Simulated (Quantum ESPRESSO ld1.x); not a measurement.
Values are calculated unless marked as measured or tabulated.
All-electron atom: Rn3+ in [Hg] 6p1 7s2 (not the ground configuration). Code: ld1.x of Quantum ESPRESSO 7.5. Model: scalar-relativistic Kohn-Sham, OLYP, spin-unpolarised, spherical densities, point nucleus.

Unscreened Slater integrals over Kohn-Sham orbitals (cm^-1). Empty in this configuration: 6d, 7p.

| integral | value |
|---|---|
| F0(7p,7p) | 45997 |
| F2(7p,7p) | 25041 |
| F0(7p,7s) | 49462 |
| G1(7p,7s) | 29185 |
| F0(7p,6d) | 52537 |
| F2(7p,6d) | 23481 |
| G1(7p,6d) | 12946 |
| G3(7p,6d) | 10691 |
| F0(7p,6p) | 56404 |
| F2(7p,6p) | 18470 |
| G0(7p,6p) | 3687.6 |
| G2(7p,6p) | 5351.4 |
| F0(7p,6s) | 58048 |
| G1(7p,6s) | 6876.4 |
| F0(7s,7s) | 54458 |
| F0(7s,6d) | 59117 |
| G2(7s,6d) | 22367 |
| F0(7s,6p) | 64364 |
| G1(7s,6p) | 7897.7 |
| F0(7s,6s) | 66364 |
| G0(7s,6s) | 3758.8 |
| F0(6d,6d) | 67042 |
| F2(6d,6d) | 36603 |
| F4(6d,6d) | 24874 |
| F0(6d,6p) | 76459 |
| F2(6d,6p) | 36865 |
| G1(6d,6p) | 38908 |
| G3(6d,6p) | 24733 |
| F0(6d,6s) | 79682 |
| G2(6d,6s) | 18943 |
| F0(6p,6p) | 95005 |
| F2(6p,6p) | 52062 |
| F0(6p,6s) | 103050 |
| G1(6p,6s) | 65020 |
| F0(6s,6s) | 114700 |

Derived for the open shells (J is the average intra-shell exchange parameter used in DFT+U). 6p: J = F2/5 = 10410 cm^-1.

Timing: the run behind this took 0.85 s of wall time on one thread (processor not recorded).
